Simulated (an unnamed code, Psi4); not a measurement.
Input for the unnamed code:
Unnamed-code input:
```yaml
crystal:
  periodic: [false, false, false]
  atoms:
    - {symbol: C, position_ang: [2.34449256, -0.09813638, -0.00073337]}
    - {symbol: C, position_ang: [0.88937594, -0.48778015, -0.21704361]}
    - {symbol: C, position_ang: [-0.04543918, 0.71839659, -0.09204646]}
    - {symbol: C, position_ang: [-1.50354472, 0.27416734, -0.25316904]}
    - {symbol: O, position_ang: [-2.00858632, -0.48751152, 0.68447693]}
    - {symbol: H, position_ang: [2.65776752, 0.64052160, -0.73593568]}
    - {symbol: H, position_ang: [2.48402591, 0.32489821, 0.99135532]}
    - {symbol: H, position_ang: [2.98696168, -0.97020344, -0.09670548]}
    - {symbol: H, position_ang: [0.58443175, -1.23051715, 0.52249205]}
    - {symbol: H, position_ang: [0.77427526, -0.93476375, -1.20784599]}
    - {symbol: H, position_ang: [0.08186284, 1.16614618, 0.89499254]}
    - {symbol: H, position_ang: [0.19852652, 1.46432205, -0.85103369]}
    - {symbol: H, position_ang: [-2.14713345, 1.18699457, -0.35187235]}
    - {symbol: H, position_ang: [-1.66133505, -0.18719037, -1.26330719]}
basis:
  gaussian:
    orbitals: STO-3G
magnetization: {spin_polarized: true, initial_magnetization: 1}
correlation: {method: mp2, electrons: outside_noble_gas}
accuracy: high
```

Q: Convert this to an input for Psi4.

A: Several could match; the one computed here: 
```
memory 2 GB

molecule {
0 2
  C     2.34449256   -0.09813638   -0.00073337
  C     0.88937594   -0.48778015   -0.21704361
  C    -0.04543918    0.71839659   -0.09204646
  C    -1.50354472    0.27416734   -0.25316904
  O    -2.00858632   -0.48751152    0.68447693
  H     2.65776752    0.64052160   -0.73593568
  H     2.48402591    0.32489821    0.99135532
  H     2.98696168   -0.97020344   -0.09670548
  H     0.58443175   -1.23051715    0.52249205
  H     0.77427526   -0.93476375   -1.20784599
  H     0.08186284    1.16614618    0.89499254
  H     0.19852652    1.46432205   -0.85103369
  H    -2.14713345    1.18699457   -0.35187235
  H    -1.66133505   -0.18719037   -1.26330719
}

set basis sto-3g
set reference uhf
set freeze_core true
set mp2_type conv
set scf_type pk
set puream true
set d_convergence 1e-8

energy('mp2')
print_variables()
```

Both were run: the unnamed code gave -228.902390 Eh and Psi4 -228.902390 Eh, 0.000 mEh apart.
